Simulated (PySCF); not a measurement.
C₄H₈S, SMILES C1CCSC1.

Coordinates come from a B3LYP-D3(BJ)/def2-SVP optimisation. Other conformers were not sampled.

Two levels are set side by side: PBE/def2-TZVP (PySCF) and ωB97X/def2-TZVP (PySCF). Same geometry, gas phase. Differences are taken from unrounded values.

| quantity | ωB97X |
|---|---|
| orbital gap (eV) | 11.53 |
| highest occupied level (eV) | -8.53 |
| lowest empty level (eV) | 3.00 |
| dipole moment (D) | 2.14 |
| mean polarisability (bohr³) | 63.5 |

Problem. What does PBE give, and how far is it from ωB97X? (The exact figures need the calculation; the answer reports its results.)

Solution. 
```tsv
quantity	PBE	PBE minus ωB97X
orbital gap (eV)	4.77	-6.76
highest occupied level (eV)	-4.90	3.63
lowest empty level (eV)	-0.12	-3.12
dipole moment (D)	2.06	-0.08
mean polarisability (bohr³)	66.0	2.5
```

Without exact exchange PBE keeps part of each electron's self-repulsion, which lifts occupied levels and narrows the gap. PBE's more diffuse valence density responds more strongly to a field. Differences between two approximate levels are no errors against the true value.

Rough cost on one machine, each run with all the roots and properties that it gave: ωB97X against PBE within a factor of 2.
